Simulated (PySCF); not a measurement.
Here is a job for PySCF.
```python
from pyscf import gto, scf, dft

mol = gto.Mole()
mol.atom = '''
    As    0.004000   -0.002600    0.658800
    H    -0.720900   -0.972000   -0.225500
    H    -0.489900    1.115700   -0.208300
    H     1.206800   -0.141100   -0.225000
'''
mol.basis = 'def2-svp'
mol.charge = 0
mol.spin = 2
mol.verbose = 3
mol.build()

mf = dft.UKS(mol)
mf.xc = 'revpbe'
mf.kernel()
```

**Question.** What does this run give for the number of basis functions, <S^2>, HOMO energy, total energy, Mulliken (on the basis functions themselves) charges in atom order, dipole moment?

**Answer.** 
```
Property                                                                                            Value
------------------------------------------------------------------  -------------------------------------
number of basis functions                                                                              47
<S^2>                                                                                               2.004
HOMO energy                                                                                      -1.08 eV
total energy                                                                              -4473.958472 Ry
Mulliken (on the basis functions themselves) charges in atom order  As1 0.15, H2 -0.10, H3 0.01, H4 -0.05
dipole moment                                                                                      0.60 D
```

The input sets a triplet, which is an excited state of arsine: its ground state is a singlet. These values belong to the triplet solution on which the SCF converged, which isn't shown to be the lowest triplet.
